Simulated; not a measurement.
Removal energies from the einsteinium ion Es8+, [Rn] 5f5, by Delta-SCF beside the eigenvalue of the level emptied. All-electron calculation, scalar-relativistic Kohn-Sham, BLYP, spin-polarised, spherical densities, finite nucleus; Fermi nuclear charge, rms radius of each element as measured or else 0.836 A^(1/3) + 0.57 fm. Program: a radial shooting solver on a logarithmic mesh with Libxc functionals. Open shells are filled with parallel spins first.

removed from,final configuration,Delta-SCF (eV),-eigenvalue (eV)
6p,[Hg] 5f5 6p5,137.74,130.17
5f,[Rn] 5f4,139.20,128.57
6s,[Xe] 4f14 5d10 5f5 6s1 6p6,180.40,171.74
5d,[Xe] 4f14 5d9 5f5 6s2 6p6,271.37,259.50

Cost: 5 timed runs behind this took 0.24 to 0.27 s of wall time each (median 0.25 s), on one thread (processor not recorded).
